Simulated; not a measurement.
Question: These are the eigenvalues of the occupied orbitals of an atom or ion with whole-number occupations (hartree). All-electron calculation, non-relativistic Kohn-Sham, exchange-only LDA, spin-polarised, spherical densities, point nucleus. Program: a radial shooting solver on a logarithmic mesh with Libxc functionals.

| orbital | eigenvalue |
|---|---|
| 1s down | -3944.197 |
| 1s up | -3944.197 |
| 2s up | -688.7928 |
| 2s down | -688.7888 |
| 2p up | -667.3117 |
| 2p down | -667.3094 |
| 3s up | -175.5559 |
| 3s down | -175.5179 |
| 3p up | -164.9383 |
| 3p down | -164.9029 |
| 3d up | -145.0359 |
| 3d down | -145.0088 |
| 4s up | -45.13714 |
| 4s down | -45.11544 |
| 4p up | -40.18090 |
| 4p down | -40.15831 |
| 4d up | -30.90697 |
| 4d down | -30.88184 |
| 4f up | -18.00486 |
| 4f down | -17.97055 |
| 5s up | -10.10558 |
| 5s down | -9.95959 |
| 5p up | -8.14971 |
| 5p down | -7.99701 |
| 5d up | -4.71091 |
| 5d down | -4.54528 |
| 6s up | -1.76925 |
| 6s down | -1.64709 |
| 6p up | -1.22909 |
| 6p down | -1.13057 |
| 5f up | -0.80370 |

Which element is it, and in what charge state? The configuration may be excited. Open shells, if any, are filled with parallel spins first.

Answer: Z = 95, americium, charge +2: Am2+ in [Rn] 5f7. The list shows which subshells hold electrons but not how many an open one holds; the 1s level, -3944.2 hartree, gives Z - s = 88.8 by -(Z - s)^2/2, which with screening narrows Z to a few neighbours, and the depths of the outer levels then fix element, charge and occupations together.

The run behind this took 0.29 s (wall time) on one thread (processor not recorded).
